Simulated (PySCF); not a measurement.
Al2(mu-OMe)2(H)4 (C2H10Al2O2), SMILES C[O][AlH2].C[O][AlH2] (of the two monomers; the molecule is their bridged dimer), neutral, multiplicity 1.

Coordinates come from a PBE-D3(BJ)/def2-SVP optimisation. The isomer is the one that the SMILES or the coordinates give; other isomers of the formula were not compared.

The numbers are results of TDA-CAM-B3LYP/def2-SVPD run with PySCF, not measurements.

Vertical excitations. Isolated molecule, no solvent. State labels are in the subgroup C2h.

Question: Estimate the UV-visible absorptions. (The exact figures need the calculation; the answer reports its results.)

Answer: 
| state | symmetry | energy (eV) | λ (nm) | f | main pairs |
|---|---|---|---|---|---|
| S1 | Ag | 6.34 | 196 | 0.000 | HOMO→LUMO 83 % |
| S2 | Au | 6.58 | 188 | 0.000 | HOMO−1→LUMO 68 %, HOMO→LUMO+2 27 % |
| S3 | Bu | 7.39 | 168 | 0.129 | HOMO→LUMO+4 66 %, HOMO→LUMO+1 19 % |
| S4 | Bu | 7.61 | 163 | 0.086 | HOMO→LUMO+1 61 %, HOMO→LUMO+4 16 %, HOMO−1→LUMO+3 15 % |
| S5 | Bg | 7.67 | 162 | 0.000 | HOMO−1→LUMO+4 68 %, HOMO→LUMO+3 11 % |
| S6 | Bg | 7.78 | 159 | 0.000 | HOMO−1→LUMO+1 56 %, HOMO→LUMO+3 36 % |
| T1 | Ag | 5.91 | 210 | 0 | HOMO→LUMO 74 %, HOMO−1→LUMO+2 17 % |
| T2 | Au | 6.09 | 204 | 0 | HOMO−1→LUMO 61 %, HOMO→LUMO+2 29 % |
Triplets are in the Tamm–Dancoff approximation.
